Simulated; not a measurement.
Reaction (ligand exchange at a Ge–N bond): `[GeH3][N]1C=C1` + `O[SiH](F)S` → `O[SiH](F)[S][GeH3]` + `C1=CN1`

Gas-phase electronic energies from the program, PBE0-D4/def2-TZVP geometries. CBS: MP2 limit from def2 TZ/QZ plus the TZ coupled-cluster correction, frozen cores. For Ge outer-core shells are correlated without core-valence functions, which leaves a few kJ/mol of doubt a bond. Scalar relativity is left out up to krypton. Each species was taken in one conformer, which may not be the lowest.

| species | CCSD/CBS(def2) energy (Eh) |
| --- | --- |
| `[GeH3][N]1C=C1` | -2209.73577 |
| `O[SiH](F)S` | -863.74920 |
| `O[SiH](F)[S][GeH3]` | -2941.07003 |
| `C1=CN1` | -132.44004 |

(1) Work out ΔE.

Largest T1 diagnostic among the species: 0.013.

## Answers

(1) ΔE = (-2941.07003) + (-132.44004) − (-2209.73577) − (-863.74920) = -0.02510 Eh = -65.9 kJ/mol. CCSD(T)/CBS gives -64.7 kJ/mol.

The D4 term adds −3.9 kJ/mol with B3LYP and −2.2 kJ/mol with PBE0; it sums over pairs of atoms, weighted by their polarisabilities, and B3LYP, whose exchange is more repulsive, gets the larger term. In def2-TZVPP, CCSD(T) changes the Hartree–Fock value by +5.3 kJ/mol (the triples alone add +1.2 kJ/mol) and MP2 changes it by +5.4 kJ/mol. Leaving LDA and LC-ωPBE aside and taking each functional with its dispersion term where it has one, the values, not all of them listed here, spread over 12.0 kJ/mol, from BHLYP-D4 to BLYP-D4.

B3LYP here is the variant with VWN-RPA as its local correlation; programs differ in this.

Wall-clock times of runs on species here (6 to 10 atoms): BLYP-D4/def2-TZVPP single point (4 runs), 0.75 to 2.3 s each; PBE0-D4/def2-TZVPP single point (4 runs), 0.85 to 3.4 s each; PBE0-D4/def2-TZVP relaxation (4 runs), 6 to 55 s each; PBE0-D4/def2-TZVP vibrational analysis (4 runs), 23 s to 2.4 min each. They ran on 2 to 4 threads of Arm Neoverse V2 or Intel Xeon at 2.8 GHz. The hosts were shared, so the times are rough. The program was a development build.
